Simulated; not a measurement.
Reaction (isomerisation): `N[CH](F)[SnH3]` → `[CH3][SnH]([NH2])[F]`

Program: an electronic-structure code. Geometries: PBE0-D4/def2-TZVP. ΔE: electronic, gas phase. CCSD(T)/CBS adds triple-zeta CCSD(T) − MP2 to the extrapolated MP2 energy (def2 sets, frozen cores). DFT in def2-TZVPP. Elements past krypton have def2 core potentials. For Sn outer-core shells are correlated without core-valence functions, which leaves a few kJ/mol of doubt a bond. Each species was taken in one conformer, which may not be the lowest.

| level | ΔE (kcal/mol) |
| --- | --- |
| PBE-D4 | -46.5 |
| ωB97X-V | -49.0 |
| ωB97M-V | -49.2 |
| B2PLYP | -51.5 |
| HF/def2-TZVPP | -51.3 |
| CCSD(T)/def2-TZVPP | -50.4 |
| HF/def2-QZVPP | -52.5 |
| MP2/def2-QZVPP | -57.0 |

**Question.** What does CCSD(T)/CBS give? (Best estimate.)

**Answer.** Computed: -54.4 kcal/mol. The listed levels differ from it by 7.9, 5.4, 5.2, 2.9, 3.1, 4.0, 1.9, -2.6 kcal/mol.

Largest T1 diagnostic among the species: 0.013.

From PBE to PBE0 (25 % exact exchange), in def2-TZVPP and without D4, ΔE moves by −0.9 kcal/mol.

CCSD(T)/CBS has its own doubt, a few kJ/mol and more with outer-core shells, so smaller differences from it don't rank the levels.

Wall times of runs on species here (10 atoms): PBE-D4/def2-TZVPP single point (2 runs), 2 s each; B97M-V/def2-TZVPP single point, 7.5 s; MP2/def2-QZVPP single point (2 runs), 15 s each; CCSD(T)/def2-TZVPP single point (2 runs), 2.2 to 2.4 min each. They ran on 4 threads of Arm Neoverse V1 or Arm Neoverse V2. The hosts were shared with other jobs. The program was a development build.
